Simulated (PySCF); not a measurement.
**Excitation energy of Po⁺ by level of theory**

Po⁺ [Xe] 4f14 5d10 6s2 6p3 (4S) → Po⁺ [Xe] 4f14 5d10 6s1 6p4 (4P), as a difference of total energies. All numbers are calculated (PySCF 2.14, the spin-free X2C one-electron Hamiltonian (Gaussian nucleus), in x2c-QZVPPall (16s10p9d6f1g, 142 functions)). Correlated levels: valence: [Xe] 4f14 5d10 frozen; valence and next inner shell: [Kr] 4d10 4f14 frozen. The calculations carry no spin-orbit coupling.

| method | excitation energy (eV) |
| --- | --- |
| UHF | 11.451 |
| LDA | 12.089 |
| PBE | 11.942 |
| PBE0 | 11.877 |
| r2SCAN | 11.857 |
| ROHF | 11.538 |
| MP2 (valence) | 11.323 |
| SCS-MP2 (valence) | 11.296 |
| MP2 (valence and next inner shell) | 11.920 |
| SCS-MP2 (valence and next inner shell) | 11.782 |

Question: How much does correlation contribute at MP2 (valence and next inner shell)?

Answer: 11.920 − (11.451) = 0.469 eV, measured against UHF.

Spin-orbit coupling is strong in these open shells (close to jj coupling). The scalar numbers leave it out and a first-order estimate fails, so it can dominate the gap to the real levels.
